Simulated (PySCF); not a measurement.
PySCF input file for GaHFCl, SMILES [F][GaH][Cl], M06-2X/def2-TZVPD. Geometry: PBE-D3(BJ)/def2-TZVP.

```python
import numpy as np
from pyscf import gto, scf, dft, lo
from pyscf.data import radii
from pyscf.prop.polarizability import rks as pol

mol = gto.M(
    atom='''
    Ga   -0.36790211    0.41222436   -0.00000000
    H    -1.83598805    0.91064724    0.00000001
    F     0.97390186    1.56008358    0.00000000
    Cl    0.26328451   -1.63119733    0.00000000
    ''',
    basis='def2-TZVPD',
    charge=0,
    spin=0,
    symmetry=True,
    max_memory=1600,
    verbose=4,
)
mf = dft.RKS(mol, xc='m06-2x').density_fit(auxbasis='def2-universal-jkfit')
mf.grids.level = 4
mf.conv_tol = 1e-10
mf.max_cycle = 100
mf.kernel()
mf.analyze()

# [left out here: the lines that compute and print the populations, bond orders, multipoles, ESP charges and polarizability]
```

Program output:

```
[...]
MO #36 (A' #27), energy= 0.0614701756834433 occ= 0
MO #37 (A" #10), energy= 0.0726855506080817 occ= 0
MO #38 (A' #28), energy= 0.0775065935018438 occ= 0
MO #39 (A" #11), energy= 0.090031138590426 occ= 0
MO #40 (A' #29), energy= 0.0992583332925661 occ= 0
MO #41 (A' #30), energy= 0.106935128556885 occ= 0
MO #42 (A' #31), energy= 0.132383908876546 occ= 0
MO #43 (A' #32), energy= 0.151452099742823 occ= 0
MO #44 (A" #12), energy= 0.169813775487194 occ= 0
MO #45 (A' #33), energy= 0.181827851216813 occ= 0
MO #46 (A' #34), energy= 0.199578530929019 occ= 0
MO #47 (A' #35), energy= 0.213765773196505 occ= 0
MO #48 (A" #13), energy= 0.222609827328505 occ= 0
MO #49 (A" #14), energy= 0.225053177239568 occ= 0
MO #50 (A' #36), energy= 0.237012556419637 occ= 0
MO #51 (A' #37), energy= 0.251635730920447 occ= 0
MO #52 (A" #15), energy= 0.262403954741284 occ= 0
MO #53 (A' #38), energy= 0.273493530695322 occ= 0
MO #54 (A' #39), energy= 0.303156824236079 occ= 0
MO #55 (A" #16), energy= 0.309537212281612 occ= 0
MO #56 (A' #40), energy= 0.336026447700651 occ= 0
MO #57 (A" #17), energy= 0.358011469928107 occ= 0
MO #58 (A" #18), energy= 0.363266207090992 occ= 0
MO #59 (A' #41), energy= 0.364818113075 occ= 0
MO #60 (A' #42), energy= 0.385205346972416 occ= 0
MO #61 (A' #43), energy= 0.406381335487016 occ= 0
MO #62 (A' #44), energy= 0.437313593246332 occ= 0
MO #63 (A' #45), energy= 0.485479072669751 occ= 0
MO #64 (A" #19), energy= 0.533945812097777 occ= 0
MO #65 (A' #46), energy= 0.54360888247022 occ= 0
MO #66 (A' #47), energy= 0.56456457174839 occ= 0
MO #67 (A' #48), energy= 0.610909224034501 occ= 0
MO #68 (A" #20), energy= 0.611284789857541 occ= 0
MO #69 (A' #49), energy= 0.652616830038634 occ= 0
MO #70 (A" #21), energy= 0.653239455547584 occ= 0
MO #71 (A" #22), energy= 0.658987193922284 occ= 0
MO #72 (A' #50), energy= 0.665723765580475 occ= 0
MO #73 (A' #51), energy= 0.673162774351773 occ= 0
MO #74 (A' #52), energy= 0.68906900964659 occ= 0
MO #75 (A" #23), energy= 0.699068168013881 occ= 0
MO #76 (A' #53), energy= 0.725317191974655 occ= 0
MO #77 (A' #54), energy= 0.748505736647081 occ= 0
MO #78 (A' #55), energy= 0.801306803084679 occ= 0
MO #79 (A" #24), energy= 0.858343033219663 occ= 0
MO #80 (A" #25), energy= 0.906160561344311 occ= 0
MO #81 (A" #26), energy= 0.939096515186664 occ= 0
MO #82 (A' #56), energy= 0.96602754280645 occ= 0
MO #83 (A' #57), energy= 0.990965202860332 occ= 0
MO #84 (A" #27), energy= 0.991293629285803 occ= 0
MO #85 (A' #58), energy= 1.01588161517549 occ= 0
MO #86 (A' #59), energy= 1.04803396263122 occ= 0
MO #87 (A' #60), energy= 1.08331795400733 occ= 0
MO #88 (A" #28), energy= 1.12041077282826 occ= 0
MO #89 (A' #61), energy= 1.13176487049031 occ= 0
MO #90 (A' #62), energy= 1.19593167795745 occ= 0
MO #91 (A' #63), energy= 1.23117775713845 occ= 0
MO #92 (A" #29), energy= 1.23704650428589 occ= 0
MO #93 (A' #64), energy= 1.23845201852465 occ= 0
MO #94 (A' #65), energy= 1.32487471274096 occ= 0
MO #95 (A' #66), energy= 1.44002005945467 occ= 0
MO #96 (A" #30), energy= 1.82424831650069 occ= 0
MO #97 (A' #67), energy= 1.87203873629039 occ= 0
MO #98 (A" #31), energy= 1.97671086543067 occ= 0
MO #99 (A' #68), energy= 1.97698935314033 occ= 0
MO #100 (A" #32), energy= 2.00127374540724 occ= 0
MO #101 (A' #69), energy= 2.01668750687365 occ= 0
MO #102 (A' #70), energy= 2.02526660518208 occ= 0
MO #103 (A' #71), energy= 2.11707008096948 occ= 0
MO #104 (A" #33), energy= 2.11811814180512 occ= 0
MO #105 (A' #72), energy= 2.14344149716432 occ= 0
MO #106 (A" #34), energy= 2.16742454445945 occ= 0
MO #107 (A' #73), energy= 2.2172802971416 occ= 0
MO #108 (A' #74), energy= 2.26953073552673 occ= 0
MO #109 (A" #35), energy= 2.2813116801292 occ= 0
MO #110 (A" #36), energy= 2.3148666158584 occ= 0
MO #111 (A' #75), energy= 2.31644612294234 occ= 0
MO #112 (A" #37), energy= 2.3481663262298 occ= 0
MO #113 (A' #76), energy= 2.35851866757664 occ= 0
MO #114 (A" #38), energy= 2.38948933450092 occ= 0
MO #115 (A' #77), energy= 2.39788413995399 occ= 0
MO #116 (A' #78), energy= 2.43057909010167 occ= 0
MO #117 (A" #39), energy= 2.45454950587606 occ= 0
MO #118 (A' #79), energy= 2.52278960869494 occ= 0
MO #119 (A" #40), energy= 2.53378492786196 occ= 0
MO #120 (A' #80), energy= 2.57962972624772 occ= 0
MO #121 (A' #81), energy= 2.69055825008324 occ= 0
MO #122 (A' #82), energy= 2.73699937061045 occ= 0
MO #123 (A' #83), energy= 2.90228590759792 occ= 0
MO #124 (A' #84), energy= 2.92553190957921 occ= 0
MO #125 (A" #41), energy= 3.37311030464048 occ= 0
MO #126 (A" #42), energy= 3.47213350848931 occ= 0
MO #127 (A' #85), energy= 3.60451859124749 occ= 0
MO #128 (A' #86), energy= 3.83165091842123 occ= 0
MO #129 (A' #87), energy= 3.88741009981598 occ= 0
MO #130 (A' #88), energy= 4.19217566523931 occ= 0
MO #131 (A' #89), energy= 4.39828553592535 occ= 0
MO #132 (A' #90), energy= 5.46965406536751 occ= 0
MO #133 (A" #43), energy= 6.95071244021454 occ= 0
MO #134 (A' #91), energy= 6.95154132422506 occ= 0
MO #135 (A" #44), energy= 6.95371040372055 occ= 0
MO #136 (A' #92), energy= 6.96374183497324 occ= 0
MO #137 (A" #45), energy= 7.0259214379664 occ= 0
MO #138 (A' #93), energy= 7.0476336029766 occ= 0
MO #139 (A' #94), energy= 7.10044215994432 occ= 0
MO #140 (A" #46), energy= 8.50431563509049 occ= 0
MO #141 (A' #95), energy= 8.51353378379778 occ= 0
MO #142 (A" #47), energy= 8.57311697558518 occ= 0
MO #143 (A' #96), energy= 8.62438287443933 occ= 0
MO #144 (A' #97), energy= 8.90009034151804 occ= 0
MO #145 (A" #48), energy= 10.8632813220912 occ= 0
MO #146 (A' #98), energy= 10.9228375255827 occ= 0
MO #147 (A' #99), energy= 11.2415243741072 occ= 0
MO #148 (A' #100), energy= 25.2866882180308 occ= 0
MO #149 (A' #101), energy= 57.2515660569172 occ= 0
 ** Mulliken pop on meta-lowdin orthogonal AOs  **
 ** Mulliken pop  **
pop of  0 Ga 1s           1.99997
pop of  0 Ga 2s           1.99957
pop of  0 Ga 3s           1.99599
pop of  0 Ga 4s           0.89198
pop of  0 Ga 5s           0.00744
pop of  0 Ga 6s           0.00102
pop of  0 Ga 7s           0.00088
pop of  0 Ga 2px          1.99996
pop of  0 Ga 2py          1.99996
pop of  0 Ga 2pz          1.99996
pop of  0 Ga 3px          1.99988
pop of  0 Ga 3py          1.99985
pop of  0 Ga 3pz          1.99982
pop of  0 Ga 4px          0.55617
pop of  0 Ga 4py          0.40877
pop of  0 Ga 4pz          0.17685
pop of  0 Ga 5px          0.01293
pop of  0 Ga 5py          0.01168
pop of  0 Ga 5pz          0.00242
pop of  0 Ga 6px          0.00054
pop of  0 Ga 6py          0.00032
pop of  0 Ga 6pz          0.00033
pop of  0 Ga 3dxy         1.99885
pop of  0 Ga 3dyz         1.99983
pop of  0 Ga 3dz^2        1.99799
pop of  0 Ga 3dxz         1.99988
pop of  0 Ga 3dx2-y2      1.99945
pop of  0 Ga 4dxy         0.00370
pop of  0 Ga 4dyz         0.00316
pop of  0 Ga 4dz^2        0.00057
pop of  0 Ga 4dxz         0.00147
pop of  0 Ga 4dx2-y2      0.00456
pop of  0 Ga 5dxy         0.00092
pop of  0 Ga 5dyz         0.00215
pop of  0 Ga 5dz^2        0.00019
pop of  0 Ga 5dxz         0.00093
pop of  0 Ga 5dx2-y2      0.00142
pop of  0 Ga 6dxy         0.00055
pop of  0 Ga 6dyz         0.00011
pop of  0 Ga 6dz^2        0.00009
pop of  0 Ga 6dxz         0.00011
pop of  0 Ga 6dx2-y2      0.00046
pop of  0 Ga 7dxy         0.00014
pop of  0 Ga 7dyz         0.00019
pop of  0 Ga 7dz^2        0.00003
pop of  0 Ga 7dxz         0.00005
pop of  0 Ga 7dx2-y2      0.00010
pop of  0 Ga 4f-3         0.00163
pop of  0 Ga 4f-2         0.00094
pop of  0 Ga 4f-1         0.00031
pop of  0 Ga 4f+0         0.00078
pop of  0 Ga 4f+1         0.00031
pop of  0 Ga 4f+2         0.00042
pop of  0 Ga 4f+3         0.00187
pop of  1 H 1s            1.06351
pop of  1 H 2s            0.00227
pop of  1 H 3s            0.00046
pop of  1 H 2px           0.00294
pop of  1 H 2py           0.00061
pop of  1 H 2pz           0.00016
pop of  1 H 3px           0.00031
pop of  1 H 3py           0.00064
pop of  1 H 3pz           0.00031
pop of  2 F 1s            1.99999
pop of  2 F 2s            1.86016
pop of  2 F 3s            0.00192
pop of  2 F 4s            0.00069
pop of  2 F 5s            0.00075
pop of  2 F 6s            0.00049
pop of  2 F 2px           1.85990
pop of  2 F 2py           1.87824
pop of  2 F 2pz           1.91498
pop of  2 F 3px           0.00287
pop of  2 F 3py           0.00262
pop of  2 F 3pz           0.00219
pop of  2 F 4px           0.00117
pop of  2 F 4py           0.00117
pop of  2 F 4pz           0.00094
pop of  2 F 5px           0.00076
pop of  2 F 5py           0.00079
pop of  2 F 5pz           0.00111
pop of  2 F 3dxy          0.00221
pop of  2 F 3dyz          0.00058
pop of  2 F 3dz^2         0.00068
pop of  2 F 3dxz          0.00085
pop of  2 F 3dx2-y2       0.00123
pop of  2 F 4dxy          0.00089
pop of  2 F 4dyz          0.00019
pop of  2 F 4dz^2         0.00027
pop of  2 F 4dxz          0.00030
pop of  2 F 4dx2-y2       0.00035
pop of  2 F 5dxy          0.00026
pop of  2 F 5dyz          0.00005
pop of  2 F 5dz^2         0.00012
pop of  2 F 5dxz          0.00007
pop of  2 F 5dx2-y2       0.00007
pop of  2 F 4f-3          0.00004
pop of  2 F 4f-2          0.00002
pop of  2 F 4f-1          0.00001
pop of  2 F 4f+0          0.00001
pop of  2 F 4f+1          0.00001
pop of  2 F 4f+2          0.00000
pop of  2 F 4f+3          0.00003
pop of  3 Cl 1s           1.99999
pop of  3 Cl 2s           1.99975
pop of  3 Cl 3s           1.84030
pop of  3 Cl 4s           0.00171
pop of  3 Cl 5s           0.00081
pop of  3 Cl 6s           0.00028
pop of  3 Cl 2px          1.99998
pop of  3 Cl 2py          1.99997
pop of  3 Cl 2pz          1.99998
pop of  3 Cl 3px          1.90875
pop of  3 Cl 3py          1.64063
pop of  3 Cl 3pz          1.88310
pop of  3 Cl 4px          0.00206
pop of  3 Cl 4py          0.00112
pop of  3 Cl 4pz          0.00038
pop of  3 Cl 5px          0.00045
pop of  3 Cl 5py          0.00040
pop of  3 Cl 5pz          0.00035
pop of  3 Cl 6px          0.00035
pop of  3 Cl 6py          0.00018
pop of  3 Cl 6pz          0.00043
pop of  3 Cl 7px          0.00014
pop of  3 Cl 7py          0.00010
pop of  3 Cl 7pz          0.00016
pop of  3 Cl 3dxy         0.00409
pop of  3 Cl 3dyz         0.00335
pop of  3 Cl 3dz^2        0.00209
pop of  3 Cl 3dxz         0.00043
pop of  3 Cl 3dx2-y2      0.00591
pop of  3 Cl 4dxy         0.00052
pop of  3 Cl 4dyz         0.00033
pop of  3 Cl 4dz^2        0.00019
pop of  3 Cl 4dxz         0.00009
pop of  3 Cl 4dx2-y2      0.00060
pop of  3 Cl 5dxy         0.00013
pop of  3 Cl 5dyz         0.00001
pop of  3 Cl 5dz^2        0.00009
pop of  3 Cl 5dxz         0.00004
pop of  3 Cl 5dx2-y2      0.00015
pop of  3 Cl 4f-3         0.00028
pop of  3 Cl 4f-2         0.00005
pop of  3 Cl 4f-1         0.00017
pop of  3 Cl 4f+0         0.00006
pop of  3 Cl 4f+1         0.00002
pop of  3 Cl 4f+2         0.00009
pop of  3 Cl 4f+3         0.00031
 [note: PySCF takes these on meta-Lowdin orbitals]
 ** Mulliken atomic charges  **
charge of    0Ga =      0.91055
charge of    1H =     -0.07121
charge of    2F =     -0.53897
charge of    3Cl =     -0.30036
Dipole moment(X, Y, Z, Debye): -2.32192,  0.11292, -0.00000
Mulliken charges [ 0.9085 -0.1758 -0.4052 -0.3275] spin [0. 0. 0. 0.]
lowdin charges [ 0.3437 -0.0913 -0.3659  0.1136] spin [0. 0. 0. 0.]
meta_lowdin charges [ 0.9105 -0.0712 -0.539  -0.3004] spin [0. 0. 0. 0.]
IAO charges [ 1.0252 -0.1437 -0.5605 -0.321 ] spin [0. 0. 0. 0.]
bond order Ga1-H2: Mayer 0.954, Wiberg (Lowdin) 0.864
bond order Ga1-F3: Mayer 0.899, Wiberg (Lowdin) 1.556
bond order H2-F3: Mayer 0.020, Wiberg (Lowdin) 0.145
bond order Ga1-Cl4: Mayer 1.036, Wiberg (Lowdin) 1.915
bond order H2-Cl4: Mayer 0.042, Wiberg (Lowdin) 0.167
bond order F3-Cl4: Mayer 0.013, Wiberg (Lowdin) 0.202
dipole / D [-2.3219  0.1129 -0.    ] traceless quadrupole (Buckingham) / D A [[-0.8583 -4.2379  0.    ]
 [-4.2379 -5.6606 -0.    ]
 [ 0.     -0.      6.5189]]
ESP charges [ 0.8448 -0.1471 -0.4112 -0.2864]
Isotropic polarizability 40.4355200535
Polarizability anisotropy 13.4217897425
 [note: both in bohr^3; PySCF forms this anisotropy from the diagonal elements only. The tensor has xy = -3.75 in this frame, so the rotation-invariant anisotropy is larger]
```

The calculation finished and met its thresholds.
